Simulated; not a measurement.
Values are calculated unless marked as measured or tabulated.
Species: Ds. Configuration: [Rn] 5f14 6d9 7s1 (a chosen configuration; the ground configuration is not known). Code: a radial shooting solver on a logarithmic mesh with Libxc functionals. Model: scalar-relativistic Kohn-Sham, TASK exchange with Perdew-Wang LDA correlation, spin-polarised, spherical densities, finite nucleus; open shells are filled with parallel spins first (spin-orbit coupling, left out, can overturn this in heavy ions); meta-GGA in the generalised Kohn-Sham scheme; Fermi nuclear charge, rms radius 6.05 fm (estimated from 0.836 A^(1/3) + 0.57 fm).

Normalised radial functions P(r) = r R(r), r in bohr:

```
   r/bohr * 6p up (the largest magnitude, 1.08, reaches the edge; | marks zero)
 0.001168                             *
 0.001596                             *
  0.00218                             *
 0.002979                             |*
  0.00407                             |*
  0.00556                             | *
 0.007595                             | *
  0.01038                             |   *
  0.01406                             |    *
  0.01921                             |     *
  0.02625                             |    *
  0.03586                             |  *
  0.04899                            *|
  0.06692                       *     |
  0.09143                      *      |
   0.1249                           * |
   0.1706                             |       *
   0.2331                             |        *
   0.3185                         *   |
   0.4351              *              |
   0.5944                        *    |
    0.812                             |                *
    1.109                             |                          *
    1.516                             |                   *
     2.07                             |        *
    2.829                             |  *
    3.864                             *
    5.279                             *
    7.212                             *
```

6p up: eigenvalue -55.292 eV, 4 radial nodes at r = 0.0465, 0.132, 0.295, 0.637 bohr, <r> = 1.24 bohr, 90 % of the charge inside 1.78 bohr.

Timing: the run behind this took 0.49 s (wall time) on one thread (processor not recorded).
